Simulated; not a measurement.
Values are calculated unless marked as measured or tabulated.
Ni22+, configuration [He] 2s2 2p2 (the NIST ground configuration). Code: a radial shooting solver on a logarithmic mesh with Libxc functionals. Model: scalar-relativistic Kohn-Sham, r2SCAN, spin-polarised, spherical densities, finite nucleus; open shells are filled with parallel spins first; meta-GGA in the generalised Kohn-Sham scheme; Fermi nuclear charge, rms radius 3.7757 fm.

Normalised radial functions P(r) = r R(r), r in bohr:

r,1s down,2s down,3s up
0.003444,0.9643,0.3168,0.1645
0.004274,1.1640,0.3821,0.1984
0.005348,1.4066,0.4611,0.2393
0.006637,1.6762,0.5483,0.2845
0.008237,1.9804,0.6458,0.3349
0.01022,2.3146,0.7513,0.3893
0.01279,2.6829,0.8643,0.4473
0.01587,3.0415,0.9685,0.5003
0.0197,3.3777,1.0558,0.5437
0.02465,3.6652,1.1096,0.5684
0.03059,3.8395,1.1022,0.5594
0.03796,3.8667,1.0089,0.5032
0.0475,3.6991,0.7915,0.3788
0.05895,3.3323,0.4439,0.1843
0.07316,2.7843,-0.0408,-0.0820
0.0908,2.1200,-0.6344,-0.3967
0.1136,1.4149,-1.2884,-0.7139
0.141,0.8285,-1.8355,-0.9178
0.175,0.4093,-2.1655,-0.9117
0.2189,0.1568,-2.1739,-0.5937
0.2717,0.0472,-1.8511,0.0069
0.3372,0.0102,-1.3166,0.7429
0.4218,0.0013,-0.7400,1.3579
0.5236,0.0001,-0.3280,1.5639
0.6498,0.0000,-0.1067,1.3356
0.8064,0.0000,-0.0238,0.8438
1.009,0.0000,-0.0031,0.3675
1.252,0.0000,-0.0002,0.1103
1.554,0.0000,0.0000,0.0206

1s down: eigenvalue -9511.6 eV, 0 radial nodes, <r> = 0.0538 bohr, 90 % of the charge inside 0.0959 bohr. 2s down: eigenvalue -2025.8 eV, 1 radial node at r = 0.0720 bohr, <r> = 0.230 bohr, 90 % of the charge inside 0.352 bohr. 3s up (empty): eigenvalue -825.50 eV, 2 radial nodes at r = 0.0688, 0.271 bohr, <r> = 0.544 bohr, 90 % of the charge inside 0.789 bohr.

The calculation behind this needed 0.05 s of wall time on one thread (processor not recorded).
